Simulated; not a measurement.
Isolated molecules relaxed with PBE0-D4/def2-TZVP; ΔE leaves out vibrations. CBS: MP2 limit from def2 TZ/QZ plus the TZ coupled-cluster correction, frozen cores. This one scheme is used for every species. DFT in def2-TZVPP. Each species was taken in one conformer, which may not be the lowest.

Reaction (cleavage of the Si–Si bond): `C=C[Si@H](O)[Si@@H](O)Cl` + H₂S → `O[SiH](S)Cl` + `C=C[SiH2]O`

| level | ΔE (kJ/mol) |
| --- | --- |
| r2SCAN-D4 | -76.2 |
| PBE0-D4 | -68.5 |
| ωB97X-V | -72.7 |
| B2PLYP | -78.6 |
| PBE | -68.6 |
| MP2/def2-TZVPP | -82.3 |
| CCSD(T)/def2-TZVPP | -73.3 |
| HF/def2-QZVPP | -86.3 |

What does CCSD(T)/CBS give? (Estimate.)

The calculation gave: -75.4 kJ/mol. The listed levels differ from it by -0.8, 6.9, 2.7, -3.2, 6.8, -6.9, 2.1, -10.9 kJ/mol.

Largest T1 diagnostic among the species: 0.012.

From PBE to PBE0 (25 % exact exchange), in def2-TZVPP and without D4, ΔE moves by −4.6 kJ/mol. The D4 term adds +7.0 kJ/mol with B3LYP and +4.8 kJ/mol with PBE0; it sums over pairs of atoms, weighted by their polarisabilities, and B3LYP, whose exchange is more repulsive, gets the larger term. In def2-TZVPP, CCSD(T) changes the Hartree–Fock value by +12.8 kJ/mol (the triples alone add +0.9 kJ/mol) and MP2 changes it by +3.8 kJ/mol.

B3LYP here is the variant with VWN-RPA as its local correlation; programs differ in this.

CCSD(T)/CBS has its own doubt, a few kJ/mol and more with outer-core shells, so smaller differences from it don't rank the levels.

Wall-clock times of runs on species here (3 to 14 atoms): PBE0-D4/def2-TZVPP single point (4 runs), 0.25 to 5.5 s each on 2 threads, plus one NVIDIA H100 GPU for one of the runs; PBE0-D4/def2-TZVP vibrational analysis (3 runs), 2.9 s to 4 min each on 2 threads. They ran on AMD EPYC 7R13 or Arm Neoverse V1 (where recorded). Some hosts and some GPUs were shared, and the program was a development build.
